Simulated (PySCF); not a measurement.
BiCl₂, doublet, geometry from GFN2-xTB (such geometries of metal compounds can be far from the true shape) (the spin is typed, not shown lowest) (core potentials on Bi).

The PySCF input:
```python
from pyscf import gto, scf, dft

mol = gto.Mole()
mol.atom = '''
    Bi    0.31935808   -0.02910973    0.37116121
    Cl    0.59421202    0.41454246   -2.06120785
    Cl   -2.15343088   -0.27241847    0.24906782
'''
mol.basis = 'def2-sv(p)'
mol.ecp = {'Bi': 'def2-sv(p)'}
mol.spin = 1
mol.verbose = 4
mol.build()

mf = dft.UKS(mol)
mf.xc = 'blyp'
mf.kernel()
```

Question: What does this run give for the total energy, HOMO energy, nuclear repulsion energy, Mulliken (on the basis functions themselves) charges in atom order, <S^2>?

Answer: 
total energy: -1134.775811 Ha
HOMO energy: -4.73 eV
nuclear repulsion energy: 208.1854 Eh
Mulliken (on the basis functions themselves) charges in atom order: Bi1 0.55, Cl2 -0.27, Cl3 -0.27
<S^2>: 0.751

These values belong to the state on which the SCF converged, which isn't shown to be the lowest.
